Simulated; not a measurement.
Results of a calculation; reference values are marked as such.
The curium ion Cm2+, configuration [Rn] 5f7 7p1 (not the ground configuration).

Level of theory: Dirac Kohn-Sham, PBEsol, spin-unpolarised, spherical densities, finite nucleus; open shells are shared between the two j in proportion to 2j + 1; Fermi nuclear charge, rms radius 5.8153 fm (a radial shooting solver on a logarithmic mesh with Libxc functionals).

Energy parts (hartree):
part                       energy
total                 -31330.9771
kinetic                39244.4166
electron-nucleus      -81613.3645
Hartree                11548.0454
exchange-correlation    -510.0746

Orbitals (lengths in bohr, moments of r in powers of bohr; r(90%) holds 90 % of the orbital's charge):
orbital      occ.  eigenvalue (hartree)  r(90%)
1s1/2           2             -4716.359  0.0238
2s1/2           2             -896.0376  0.0840
2p1/2           2             -866.5181  0.0724
2p3/2           4             -692.4515  0.0868
3s1/2           2             -229.8336   0.204
3p1/2           2             -216.1087   0.196
3p3/2           4             -175.5574   0.223
3d3/2           4             -153.6958   0.199
3d5/2           6             -145.6685   0.206
4s1/2           2             -60.54350   0.428
4p1/2           2             -54.22583   0.430
4p3/2           4             -43.42319   0.482
4d3/2           4             -33.34571   0.487
4d5/2           6             -31.38773   0.502
4f5/2           6             -18.11418   0.501
4f7/2           8             -17.58545   0.509
5s1/2           2             -14.27280   0.866
5p1/2           2             -11.72818   0.903
5p3/2           4              -9.03165    1.02
5d3/2           4              -5.28669    1.15
5d5/2           6              -4.88393    1.19
6s1/2           2              -2.66817    1.91
6p1/2           2              -1.91004    2.14
6p3/2           4              -1.46347    2.48
5f5/2           3              -0.89346    1.90
5f7/2           4              -0.84130    1.96
7p1/2    0.333333              -0.48189    5.47
7p3/2    0.666667              -0.42177    6.09

The highest occupied level is 7p3/2 at -11.477 eV. The density falls to 0.001 e/bohr^3 at r = 4.66 bohr. Summed over all electrons, <r^2> = 69.88 bohr^2, which gives a Langevin (diamagnetic) susceptibility term of -55.3 x 10^-6 cm^3/mol. The electron density at the nucleus is 8.658e+06 e/bohr^3.

Timing: the calculation behind this needed 0.22 s of wall time on one thread (processor not recorded).
